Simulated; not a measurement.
Calculated with an electronic-structure code (gas phase, PBE0-D4/def2-TZVP geometries, no zero-point term in ΔE). CBS: MP2 limit from def2 TZ/QZ plus the TZ coupled-cluster correction, frozen cores. This one scheme is used for every species. DFT in def2-TZVPP. B3LYP here is the variant with VWN-RPA as its local correlation; programs differ in this. HSE06 is defined as in plane-wave codes. Elements past krypton have def2 core potentials. For I, Zr outer-core shells are correlated without core-valence functions, which leaves a few kJ/mol of doubt a bond. One conformer a species, not always the lowest.

`C[O][Zr]([NH2])([F])[I]` + HCl → `[NH2][Zr]([F])([Cl])[I]` + CH₃OH  (ligand exchange at a Zr–O bond)

**Question.** Is it downhill or uphill in electronic energy at CCSD(T)/CBS, and by how much? (Best estimate.)

**Answer.** The program gave: Downhill: ΔE = -13.0 kJ/mol.

**Question.** What do these levels give: B3LYP-D4, HSE06-D4, B2PLYP, BLYP, r2SCANh, MP2/CBS(def2)? (Best estimate.)

**Answer.** Computed: B3LYP-D4 -11.5, HSE06-D4 -18.4, B2PLYP -11.3, BLYP -10.8, r2SCANh -18.5, MP2/CBS(def2) -14.5 kJ/mol.

**Question.** What do rigid-rotor, harmonic-oscillator terms from PBE0-D4/def2-TZVP frequencies (298.15 K, 1 bar) make of the CCSD(T)/CBS value? (Estimate.)

**Answer.** The program gave: ΔZPE = +11.0 kJ/mol, ΔH = -5.1 kJ/mol, ΔS = 0 J/(mol·K), ΔG = -5.0 kJ/mol. Modes under 50 cm⁻¹ make the entropy rough.

Largest T1 diagnostic among the species: 0.015.

Leaving LDA and LC-ωPBE aside and taking each functional with its dispersion term where it has one, the values, not all of them listed here, spread over 12.3 kJ/mol, from r2SCAN0-D4 to CAM-B3LYP-D4. LDA lies +6.4 kJ/mol from PBE without D4. In def2-TZVPP, CCSD(T) changes the Hartree–Fock value by +9.7 kJ/mol (the triples alone add −0.1 kJ/mol) and MP2 changes it by +8.2 kJ/mol.

Wall-clock times of runs on species here (2 to 11 atoms): PBE0-D4/def2-TZVPP single point (4 runs), 0.2 to 7.5 s each on 2 to 4 threads; PBE0-D4/def2-TZVP vibrational analysis (4 runs), 1.5 s to 2.6 min each on 2 to 4 threads, plus one NVIDIA H100 GPU for one of the runs. The processor was Arm Neoverse V1 (where recorded). Some hosts and some GPUs were shared, so the times are rough. The program was a development build.
